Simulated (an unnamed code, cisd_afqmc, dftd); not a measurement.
Species: SiN, charge 0, doublet. SiN (SMILES N#[Si], doublet).
B3LYP-D3(BJ)/def2-TZVP minimum from the unnamed code:
```
Si
N 1 1.5675
```
Charge 0, spin multiplicity 2.

Property: enthalpy of formation at 298 K (by atomisation, with harmonic B3LYP-D3(BJ) thermal terms and the atoms' measured values of the G2/97 table; no spin-orbit terms), in kcal/mol. UHF or UKS for unpaired electrons; spin-orbit terms are left out. Correlated methods leave the cores frozen. Rows without X2C or -DK are non-relativistic. AFQMC is phaseless with a CISD trial state; ± is one standard error, without the phaseless bias. Outlying blocks are dropped, and bars are widened where a walk drifts. Over all cases where full CI ran beside it in this data, AFQMC minus full CI had a median of +0.1 mEh and passed +0.4 mEh in a tenth of the cases. CBS(X,Y): correlation extrapolated as X^-3, Hartree-Fock from the larger set (Q,5: extrapolated as (X+1)exp(-9√X)). A bracket is a step between two methods taken in the basis named. The functionals are non-relativistic, so their misses hold any scalar relativity. Double hybrids freeze cores in their MP2 part. '+ core + X2C': CCSD(T) terms for core correlation (cc-pwCVTZ, 1s frozen past Ne) and scalar relativity (cc-pVTZ-DK). The UHF reference of NSi (N#[Si], doublet) is spin-contaminated (<S^2> up to 0.45 over the pure value in the sets run).

```json
[
 {"level": "HF/cc-pV(D+d)Z", "program": "unnamed code", "enthalpy of formation at 298 K (kcal/mol)": "198.5", "difference against the last row": "86.7"},
 {"level": "PBE0-D3(BJ)/def2-TZVPD", "program": "unnamed code + dftd3", "enthalpy of formation at 298 K (kcal/mol)": "117.7", "difference against the last row": "5.9"},
 {"level": "B2PLYP/def2-TZVPD", "program": "unnamed code", "enthalpy of formation at 298 K (kcal/mol)": "117.8", "difference against the last row": "6.0"},
 {"level": "B2GP-PLYP-D3(BJ)/def2-TZVPD", "program": "unnamed code + dftd3", "enthalpy of formation at 298 K (kcal/mol)": "121.8", "difference against the last row": "10.0"},
 {"level": "B2GP-PLYP/def2-TZVPD", "program": "unnamed code", "enthalpy of formation at 298 K (kcal/mol)": "122.4", "difference against the last row": "10.6"},
 {"level": "CCSD/cc-pV(D+d)Z", "program": "unnamed code", "enthalpy of formation at 298 K (kcal/mol)": "144.4", "difference against the last row": "32.6"},
 {"level": "CCSD/cc-pV(Q+d)Z", "program": "unnamed code", "enthalpy of formation at 298 K (kcal/mol)": "127.0", "difference against the last row": "15.2"},
 {"level": "CCSD(T)/cc-pV(T+d)Z", "program": "unnamed code", "enthalpy of formation at 298 K (kcal/mol)": "123.8", "difference against the last row": "12.0"},
 {"level": "CCSD(T)/cc-pV(Q+d)Z", "program": "unnamed code", "enthalpy of formation at 298 K (kcal/mol)": "118.5", "difference against the last row": "6.7"},
 {"level": "CCSD(T)/CBS(cc-pV(T+d)Z,cc-pV(Q+d)Z)", "program": "unnamed code", "enthalpy of formation at 298 K (kcal/mol)": "115.5", "difference against the last row": "3.7"},
 {"level": "CCSD(T)/CBS(cc-pV(Q+d)Z,cc-pV(5+d)Z) + core + X2C", "program": "unnamed code", "enthalpy of formation at 298 K (kcal/mol)": "114.2", "difference against the last row": "2.4"},
 {"level": "CCSDT(Q)/cc-pV(D+d)Z", "program": "unnamed code", "enthalpy of formation at 298 K (kcal/mol)": "134.7", "difference against the last row": "22.9"},
 {"level": "CCSDT(Q)/cc-pV(T+d)Z", "program": "unnamed code", "enthalpy of formation at 298 K (kcal/mol)": "121.0", "difference against the last row": "9.2"},
 {"level": "CCSDTQ/cc-pV(D+d)Z", "program": "unnamed code", "enthalpy of formation at 298 K (kcal/mol)": "135.0", "difference against the last row": "23.2"},
 {"level": "AFQMC/CISD/cc-pV(D+d)Z", "program": "cisd_afqmc", "enthalpy of formation at 298 K (kcal/mol)": "137.6 ± 0.3", "difference against the last row": "25.8"},
 {"level": "CCSD(T)/CBS(cc-pV(Q+d)Z,cc-pV(5+d)Z) + [CCSDT(Q) - CCSD(T)]/cc-pV(T+d)Z + [CCSDTQ - CCSDT(Q)]/cc-pV(D+d)Z + core + X2C", "program": "unnamed code", "enthalpy of formation at 298 K (kcal/mol)": "111.7", "difference against the last row": "-0.1"},
 {"level": "CCSD(T)/CBS(cc-pV(Q+d)Z,cc-pV(5+d)Z) + [CCSDT(Q) - CCSD(T)]/cc-pV(Q+d)Z + [CCSDTQ - CCSDT(Q)]/cc-pV(D+d)Z + core + X2C", "program": "unnamed code", "enthalpy of formation at 298 K (kcal/mol)": "111.8", "difference against the last row": "0.0"}
]
```
